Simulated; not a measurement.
CH₈FNOSi₂ (`CN([SiH2]O)[SiH2]F`). The species carries charge 0 and has multiplicity 1.

```xyz
14

C     1.524   -0.287    0.344
N     0.080   -0.033    0.292
Si   -0.427    1.381   -0.562
O    -0.041    1.360   -2.161
Si   -0.975   -1.220    0.918
F    -1.124   -2.477   -0.069
H     2.072    0.646    0.502
H     1.894   -0.743   -0.578
H     1.767   -0.956    1.174
H     0.315    2.553   -0.046
H    -1.892    1.485   -0.354
H    -0.465    0.701   -2.713
H    -0.403   -1.767    2.171
H    -2.325   -0.642    1.082
```

Q: What are the harmonic wavenumbers in cm⁻¹ at PBE0-D4/def2-TZVP (finite differences of forces, unscaled)? (Estimate.)

A: the program gave: 48, 64, 112, 129, 210, 229, 268, 330, 380, 575, 610, 689, 766, 786, 844, 858, 906, 909, 937, 950, 961, 976, 1138, 1143, 1220, 1461, 1490, 1505, 2233, 2246, 2254, 2273, 3031, 3098, 3108, 3917.

Q: Is this a minimum?

A: Yes, all 36 modes are real.

Q: Give the ideal-gas thermochemistry at 298.15 K and 1 bar (rigid rotor, harmonic oscillator; point group C1, symmetry number 1).

A: Zero-point energy 255.1 kJ/mol; H(298) − E = 281.8 kJ/mol; entropy 397.6 J/(mol·K), of which translation 169.1, rotation 118.8, vibration 109.7; G(298) − E = 163.2 kJ/mol. Modes under 100 cm⁻¹ are hindered rotations or soft bends, so the harmonic entropy is rough.

Wall-clock times of runs on this molecule (14 atoms): PBE0-D4/def2-TZVP relaxation, 44 s; PBE0-D4/def2-TZVP vibrational analysis, 2.9 min. They ran on one NVIDIA H100 GPU, with 2 threads (processor not recorded). Some GPUs were shared with other jobs. The program was a development build.
